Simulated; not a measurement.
Basis sets compared for MnH(CO)5 (C₅HMnO₅). Total charge 0; singlet. Geometry PBE-D4/def2-SVP. The program on 4 threads of Intel Xeon 6975P-C on a shared host; times are rough, and most runs start from earlier orbitals.

```xyz
12

Mn   -0.041    0.020    0.002
H    -1.457    0.708    0.065
C     1.607   -0.781   -0.072
O     2.648   -1.287   -0.119
C    -1.015   -1.478    0.415
O    -1.674   -2.392    0.675
C     0.505    1.726   -0.392
O     0.799    2.817   -0.636
C    -0.012    0.455    1.783
O    -0.042    0.750    2.900
C    -0.494   -0.209   -1.761
O    -0.825   -0.329   -2.861
```

The restricted singlet is unstable towards broken spin symmetry in Hartree–Fock (as tested in another run); at PBE-D4/def2-SVP, PBE-D4/def2-TZVP, PBE0-D4/def2-SVP, PBE0-D4/def2-TZVP this wasn't settled.

Binding counts from free atoms (Mn sextet, H doublet, C triplet, O triplet) in the same basis, without a counterpoise term.

| level | functions | energy (Eh) | HOMO (eV) | LUMO (eV) | binding per atom (eV) | wall time |
| --- | --- | --- | --- | --- | --- | --- |
| PBE-D4/def2-SVP | 176 | -1717.0007 | -6.53 | -2.16 | 5.92 | 1.4 s |
| PBE0-D4/def2-SVP | 176 | -1716.9058 | -7.86 | -1.17 | 5.38 | 2.2 s |

Problem. Estimate the rows for PBE-D4/def2-TZVP, PBE0-D4/def2-TZVP (with forces).

Solution. 
| level | functions | energy (Eh) | HOMO (eV) | LUMO (eV) | binding per atom (eV) | wall time |
| --- | --- | --- | --- | --- | --- | --- |
| PBE-D4/def2-TZVP | 361 | -1717.8206 | -6.76 | -2.36 | 5.83 | 2.9 s |
| PBE0-D4/def2-TZVP (with forces) | 361 | -1717.7254 | -8.02 | -1.31 | 5.31 | 10 s |
